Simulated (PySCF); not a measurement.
Molecule: `C[C@H](F)[GeH2][SiH3]`, C$_{2}$H$_{9}$FGeSi.

Geometry (Å), atoms numbered from 1 in this order:
```xyz
14

C     1.663   -0.826   -0.302
C     1.354    0.651   -0.272
F     1.394    1.104    1.041
Ge   -0.449    1.127   -0.957
Si   -2.020    0.360    0.656
H     1.707   -1.190   -1.339
H     0.899   -1.409    0.235
H     2.637   -1.021    0.175
H     2.121    1.212   -0.835
H    -0.533    2.657   -1.116
H    -0.672    0.476   -2.339
H    -1.828    1.097    1.940
H    -3.421    0.569    0.179
H    -1.816   -1.102    0.903
```

Geometry PBE0-D3(BJ)/def2-SVP throughout; GIAO in PySCF 2.14.0 with density-fitted response routines, gas phase, one conformer, non-relativistic; equivalent atoms averaged; functional PBE0.

(1) How do the shifts δ (against TMS, CFCl3, GeMe4 at the same level) depend on the basis set? (a selection of nuclei; ppm; last column core-seconds on 1 thread of an Arm Neoverse V2, shared host)

(2) Which nucleus among those listed moves most, in ppm?

(3) Taking the largest basis, cc-pVTZ (293 functions), as the yardstick, rank the others by their worst heavy-atom deviation.

## Answers

(1) 
```csv
basis set,functions,C2,C1,F3,Ge4,Si5,H9,H10,H12/H13/H14,H6/H7/H8,core-s
pcSseg-0,83,84.8,24.4,-236.6,-217.4,-161.6,4.85,4.52,3.34,1.60,7.9
6-31G*,110,81.3,22.0,-205.0,-169.1,-72.1,5.24,4.32,3.77,1.49,12
cc-pVDZ,132,83.6,22.1,-204.9,-183.5,-91.7,5.09,4.14,3.60,1.44,16
def2-SVP,137,80.9,20.4,-198.1,-216.4,-101.2,4.93,4.10,3.64,1.36,15
aug-cc-pVDZ,213,83.9,20.8,-206.9,-203.8,-99.6,5.31,4.33,3.74,1.57,33
def2-TZVP,232,87.5,21.8,-217.9,-221.9,-110.9,5.20,4.30,3.90,1.50,35
cc-pVTZ,293,86.4,21.8,-213.1,-218.6,-106.7,5.24,4.16,3.67,1.53,52
```

(2) Si5 (silicon bonded to Ge, 3 H): from -161.6 ppm with pcSseg-0 to -72.1 ppm with 6-31G*. The smallest spread is 0.24 ppm, at H6/H7/H8. Proton shifts span only some 12 ppm, so a few tenths of a ppm matter as much there as several ppm in carbon.

(3) def2-TZVP 4.8 ppm (232 functions), aug-cc-pVDZ 14.9 ppm (213 functions), def2-SVP 14.9 ppm (137 functions), cc-pVDZ 35.1 ppm (132 functions), 6-31G* 49.5 ppm (110 functions), pcSseg-0 55.0 ppm (83 functions).

Relativistic effects, spin–orbit coupling among them, are left out; they matter for Ge and for the light atoms bonded to it.

A small basis that lands close on one nucleus may do so by chance; judge by the trend and by all nuclei.
